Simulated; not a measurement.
Results of a calculation; reference values are marked as such.
Isoelectronic series with 87 electrons, all held in the configuration [Rn] 7s1, which need not be the ground one along the series. Code: a radial shooting solver on a logarithmic mesh with Libxc functionals. Model: non-relativistic Kohn-Sham, PBE, spin-unpolarised, spherical densities, point nucleus. Total energies (hartree) and mean radii <r> (bohr):

Fr: E (hartree) -22479.6791; 7s 6.161; 6p 2.309; 6s 1.985; 5d 1.021
U5+: E (hartree) -25662.5830; 7s 3.049; 6p 1.693; 6s 1.562; 5d 0.8639
Bk10+: E (hartree) -29072.6856; 7s 2.303; 6p 1.388; 6s 1.313; 5d 0.7536
No15+: E (hartree) -32708.9143; 7s 1.900; 6p 1.192; 6s 1.142; 5d 0.6709
Bh20+: E (hartree) -36570.6975; 7s 1.634; 6p 1.051; 6s 1.016; 5d 0.6059
Cn25+: E (hartree) -40657.6760; 7s 1.442; 6p 0.9433; 6s 0.9179; 5d 0.5532
Ts30+: E (hartree) -44969.6055; 7s 1.295; 6p 0.8577; 6s 0.8386; 5d 0.5095

Run times: 7 timed runs behind this took 0.13 to 0.18 s of wall time each (median 0.14 s), on one thread (processor not recorded).
